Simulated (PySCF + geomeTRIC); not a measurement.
Species: C₂H₅O₂, SMILES `COC=[OH+]` (charge 1, multiplicity 1).

Give a relaxed geometry from TPSSh-D3(BJ)/def2-TZVP run with PySCF + geomeTRIC.

One answer among several that fit: the end point of this relaxation (other conformers can exist; outside a Z-matrix the atoms follow the SMILES, hydrogens last).
Cartesian coordinates (Å) in one orientation:
```xyz
9

C     -1.176     0.118    -0.024
O     -0.107    -0.907     0.046
C      1.118    -0.606     0.049
O      1.634     0.563    -0.004
H     -2.092    -0.462    -0.012
H     -1.104     0.755     0.857
H     -1.071     0.664    -0.962
H      1.824    -1.431     0.103
H      1.003     1.309    -0.051
```
